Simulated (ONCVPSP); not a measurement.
# Configuration tests for astatine (At) (ONCV)

At (Z = 85), optimised norm-conserving Vanderbilt (ONCV), made with ONCVPSP 4.0.1 (PBEsol, scalar-relativistic). Core [Xe] 4f14, reference 5d10 6s1.5 6p5.5. Waves: 6s: rc 1.75 bohr, ncon 4, nbas 9, qcut 3.4 1/bohr, 2 projectors, debl 2.2 Ha; 6p: rc 2.00 bohr, ncon 4, nbas 7, qcut 3.3 1/bohr, 2 projectors, debl 2 Ha; 5d: rc 1.15 bohr, ncon 3, nbas 6, qcut 8 1/bohr, local. Local part: the d channel. Core correction: Teter function fitted to the true core (icmod 2), fcfact 0.45.

Energies are relative to the spin-unpolarised reference configuration 5d10 6s1.5 6p5.5; without spin polarisation the order of configurations can differ from experiment.

| valence configuration | charge | ΔE all-electron (eV) | error AE − PS (meV) |
| --- | --- | --- | --- |
| 5d10 6s2 6p4 | +1 | 4.108 | -7.3 |
| 5d10 6s2 6p3 | +2 | 22.865 | -19 |
| 5d10 6s2 6p2 | +3 | 50.561 | -33 |

**Question.** What are ΔE and the potential's error for 5d10 6s2 6p5?

**Answer.** ΔE = -6.412 eV all-electron; the error (AE − PS) is -0.3 meV.

Note: ghosts flagged at negative energy: s at -50.2 eV; GHOST(+) flagged for p at 43.0 eV. A true bound ghost makes a file unfit for plane-wave use.

Run time: the ONCVPSP run behind this took 4.7 s on one thread (processor not recorded).
